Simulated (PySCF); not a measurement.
Compound: C5H5Cl2F.
Cartesian coordinates in Å at the GFN2-xTB level; atoms count from 1:
```
atom  x, y, z in Å
C1     1.6510    0.9998   -0.6521
C2     0.5829    0.3664   -0.2167
C3    -0.8989    0.5125   -0.4793
F4    -1.2749    0.5415   -1.7943
C5    -1.1138   -0.8394    0.2236
Cl6   -2.3627   -0.8898    1.4684
C7     0.3606   -0.8168    0.6877
Cl8    0.5891   -0.4189    2.4065
H9     1.5674    1.8270   -1.3359
H10    2.6404    0.7105   -0.3412
H11   -1.3735    1.3666    0.0135
H12   -1.3120   -1.6409   -0.4885
H13    0.9400   -1.7181    0.4905
```

Computed with TDDFT PBE0/def2-SVPD, vertical, gas phase, core orbitals frozen in the response in PySCF.

Transition dipole moments from the ground state, in atomic units and in the frame of the coordinates above (overall signs are arbitrary), for the states with f of 0.002 or more among the lowest 6:

| state | E (eV) | μx | μy | μz |
| --- | --- | --- | --- | --- |
| S1 | 5.585 | -0.132 | -0.013 | -0.001 |
| S2 | 5.673 | 0.333 | 0.284 | -0.344 |
| S4 | 6.057 | 0.173 | 0.096 | -0.022 |
| S5 | 6.403 | -0.845 | -0.517 | 0.603 |
| S6 | 7.098 | -0.222 | -0.130 | 0.229 |

Q: Work out the oscillator strengths.

A: f = (2/3) ΔE |μ|² with ΔE in hartree (27.2114 eV).

```csv
state,|μ|² (au),|μ| (D),f
S1,0.018,0.34,0.002
S2,0.309,1.41,0.043
S4,0.040,0.51,0.006
S5,1.344,2.95,0.211
S6,0.118,0.87,0.021
```

Q: Which bond between heavy atoms lies closest to the direction of the S5 transition dipole?

A: C1–C2, at 12° from it; next C5–Cl6 at 26°.

Q: What angle do the transition dipoles of S2 and S6 make?

A: |cos θ| = |μa·μb| / (|μa| |μb|) = 0.99, so θ ≈ 9° (taken between 0 and 90°, since the signs are arbitrary).

Q: What peak molar absorption coefficient would the strongest computed level give as a lone Gaussian band 0.4 eV wide at half height?

A: ε(max) = 2.175×10⁸ f / FWHM, with the width in cm⁻¹. S5: 2.175×10⁸ × 0.2108 / 3226 ≈ 14000 L mol⁻¹ cm⁻¹.

Cost: about 90 s of CPU time on one thread; the machine was shared, so the figure is rough.

One conformer stands for the species.
